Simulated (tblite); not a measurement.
Input of a run (GFN2-xTB geometry optimisation, gas phase (tblite 0.8.0)), started from a force field or distance geometry:
```
{"job": {"kind": "relax", "xc": "GFN2-xTB", "basis": "xTB"}, "charge": 0, "multiplicity": 1}
C      3.257700     0.317400    -0.203800
Si     2.471500    -0.819400     1.005900
O      0.796100    -0.904500     0.986300
Si     0.027600     0.138200    -0.147000
O      0.987900     0.063200    -1.567400
C     -1.675900    -0.446800    -0.645400
C     -2.673300    -0.576500     0.460400
C     -2.872100     0.907500     0.219500
N     -2.447800     0.652000    -1.154400
H      2.701800     1.262400    -0.361000
H      4.279400     0.608500     0.147700
H      3.426500    -0.202900    -1.185900
H      3.057300    -2.157200     0.828000
H      2.847100    -0.306900     2.361200
H      0.023300     1.521800     0.358000
H      1.196200    -0.886200    -1.750500
H     -1.606500    -1.335500    -1.303200
H     -3.587200    -1.141100     0.139200
H     -2.290600    -0.839200     1.466700
H     -3.929500     1.208700     0.260900
H     -2.170000     1.524700     0.788600
H     -1.829600     1.431200    -1.472700
```

Output (eV, eV/Å):
```
step      E/eV     max force
  0    -810.45693    2.432
  1    -810.87774    1.346
  2    -811.01508    0.764
  3    -811.09824    0.835
  4    -811.17517    0.717
  5    -811.21553    0.537
  6    -811.25499    0.549
  7    -811.29303    0.613
  8    -811.32068    0.413
  9    -811.34019    0.252
 10    -811.35516    0.268
 11    -811.37092    0.411
 12    -811.38798    0.376
 13    -811.40287    0.243
 14    -811.41465    0.267
 15    -811.42532    0.310
 16    -811.43684    0.327
 17    -811.44790    0.254
 18    -811.45772    0.212
 19    -811.46769    0.228
 20    -811.47897    0.265
 21    -811.49037    0.278
 22    -811.50013    0.285
 23    -811.50778    0.298
 24    -811.51459    0.234
 25    -811.52159    0.189
 26    -811.52837    0.177
 27    -811.53493    0.235
 28    -811.54240    0.246
 29    -811.55124    0.210
 30    -811.56102    0.223
 31    -811.57071    0.196
 32    -811.58015    0.242
 33    -811.58990    0.208
 34    -811.59981    0.229
 35    -811.60848    0.215
 36    -811.61671    0.254
 37    -811.62380    0.245
 38    -811.63077    0.198
 39    -811.63645    0.152
 40    -811.64241    0.157
 41    -811.64681    0.197
 42    -811.65211    0.202
 43    -811.65514    0.140
 44    -811.65703    0.080
 45    -811.65872    0.112
 46    -811.66083    0.145
 47    -811.66313    0.130
 48    -811.66512    0.104
 49    -811.66692    0.106
 50    -811.66879    0.159
 51    -811.67183    0.171
 52    -811.67479    0.139
 53    -811.67760    0.112
 54    -811.68022    0.116
 55    -811.68305    0.133
 56    -811.68574    0.122
 57    -811.68797    0.114
 58    -811.68993    0.089
 59    -811.69195    0.094
 60    -811.69380    0.117
 61    -811.69403    0.147
 62    -811.69604    0.082
 63    -811.69673    0.052
 64    -811.69772    0.059
 65    -811.69830    0.065
 66    -811.69903    0.061
 67    -811.69969    0.064
 68    -811.70068    0.072
 69    -811.70158    0.056
 70    -811.70226    0.070
 71    -811.70269    0.044
 72    -811.70307    0.050
 73    -811.70347    0.061
 74    -811.70385    0.045
 75    -811.70412    0.054
 76    -811.70429    0.024
 77    -811.70443    0.024
 78    -811.70460    0.030
 79    -811.70477    0.030
 80    -811.70490    0.028
 81    -811.70504    0.023
 82    -811.70520    0.027
 83    -811.70540    0.037
 84    -811.70562    0.038
 85    -811.70585    0.038
 86    -811.70610    0.033
 87    -811.70636    0.035
 88    -811.70662    0.033
 89    -811.70683    0.029
 90    -811.70698    0.023
 91    -811.70710    0.028
 92    -811.70722    0.029
 93    -811.70732    0.024
 94    -811.70742    0.022
 95    -811.70749    0.018
 96    -811.70754    0.019
 97    -811.70761    0.016
 98    -811.70769    0.019
 99    -811.70778    0.022
100    -811.70787    0.022
101    -811.70795    0.021
102    -811.70800    0.019
103    -811.70805    0.017
104    -811.70809    0.017
105    -811.70815    0.019
106    -811.70821    0.020
107    -811.70826    0.018
108    -811.70830    0.014
109    -811.70834    0.015
110    -811.70838    0.016
111    -811.70843    0.015
112    -811.70846    0.013
113    -811.70849    0.013
114    -811.70853    0.012
115    -811.70857    0.017
116    -811.70862    0.015
117    -811.70865    0.012
118    -811.70868    0.009
```

Q: Summarise the run.

A: The energy falls by 120.8 kJ/mol over 118 L-BFGS steps, the largest force on an atom goes from 2.43 to 0.009 eV/Å, and the atoms move by 0.786 Å rms after alignment. The bond that changes most is O3–Si4 (siloxane oxygen to oxygen-bound silicon), which shortens by 0.101 Å. Bonds longer at the end by more than 0.005 Å: 5 of 22; shorter: 15. Among the angles that change most is Si2–O3–Si4, from 115.0° to 154.7°. Among the dihedrals that turn most is Si2–O3–Si4–C6, from 156° to -162°. The energy never rose by more than 1e-5 eV on the way. The first step brought 34 % of the lowering.

Q: What are the final bond lengths?

A: C1–Si2 1.895 Å, Si2–O3 1.626 Å, O3–Si4 1.620 Å, Si4–O5 1.625 Å, Si4–C6 1.900 Å, C6–C7 1.538 Å, C7–C8 1.531 Å, C8–N9 1.463 Å, C6–N9 1.478 Å, C1–H10 1.087 Å, C1–H11 1.086 Å, C1–H12 1.087 Å, Si2–H13 1.464 Å, Si2–H14 1.465 Å, Si4–H15 1.455 Å, O5–H16 0.954 Å, C6–H17 1.097 Å, C7–H18 1.087 Å, C7–H19 1.087 Å, C8–H20 1.093 Å, C8–H21 1.096 Å, N9–H22 1.014 Å. Numbering counts from 1 in the input's order; the species is `C[SiH2]O[Si@@H](O)[C@H]1CCN1`.

Its lowest GFN2-xTB frequency is 11i cm⁻¹, too small to tell a flat minimum from a shallow saddle. The numbers are those of one conformer. 3 starts were optimised and ended at 0.00, 0.09 and 0.21 kcal/mol (GFN2-xTB); the lowest of these is shown.

All values are computed, not measured.

Wall time of the runs with 22 atoms in the input: GFN2-xTB harmonic vibrations run, 1.6 s; GFN2-xTB geometry optimisation, 2.5 s. They ran on one thread of Intel Xeon at 2.7 GHz. The times give a sense of scale, and aren't a controlled comparison. The hosts were shared, so the times are rough.
